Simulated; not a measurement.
Species: Db1.5+. Configuration: [Rn] 5f14 6d2 7s1.5 (fractional occupations, a model configuration). All-electron calculation, Dirac Kohn-Sham, PBE, spin-unpolarised, spherical densities, point nucleus; open shells are shared between the two j in proportion to 2j + 1. Program: a radial shooting solver on a logarithmic mesh with Libxc functionals. Some entries of the table are withheld. Estimate them.

orbital  occ.  eigenvalue (eV)  <1/r> (bohr^-1)
1s1/2       2        -161827.8            162.0
2s1/2       2        -31894.15            42.32
2p1/2       2        -30845.68            42.04
2p3/2       4        -23252.14            26.61
3s1/2       2              (1)            15.02
3p1/2       2        -7916.580              (2)
3p3/2       4        -6107.019              (3)
3d3/2       4        -5419.530            10.65
3d5/2       6        -5087.740            9.960
4s1/2       2        -2308.216            6.408
4p1/2       2        -2090.501            6.273
4p3/2       4        -1588.610            4.872
4d3/2       4        -1261.030              (4)
4d5/2       6        -1175.161              (5)
4f5/2       6        -743.7564            4.232
4f7/2       8        -719.2361            4.141
5s1/2       2        -562.9070            2.928
5p1/2       2        -470.9584            2.806
5p3/2       4        -335.3609            2.263
5d3/2       4        -204.8301            2.048
5d5/2       6        -185.1546            1.947
6s1/2       2         -96.7222              (6)
6p1/2       2              (7)            1.109
6p3/2       4              (8)           0.8753
5f5/2       6         -37.8739            1.486
5f7/2       8         -34.5404            1.442
7s1/2     1.5         -16.9933           0.4479
6d3/2     0.8              (9)           0.5957
6d5/2     1.2             (10)           0.5554

Answer. 
(1) 3s1/2 eigenvalue (eV): -8385.660
(2) 3p1/2 <1/r> (bohr^-1): 14.85
(3) 3p3/2 <1/r> (bohr^-1): 10.74
(4) 4d3/2 <1/r> (bohr^-1): 4.702
(5) 4d5/2 <1/r> (bohr^-1): 4.459
(6) 6s1/2 <1/r> (bohr^-1): 1.235
(7) 6p1/2 eigenvalue (eV): -67.7258
(8) 6p3/2 eigenvalue (eV): -44.8465
(9) 6d3/2 eigenvalue (eV): -15.3931
(10) 6d5/2 eigenvalue (eV): -13.9751

Timing: the run behind this needed 0.26 s of wall time on one thread (processor not recorded).
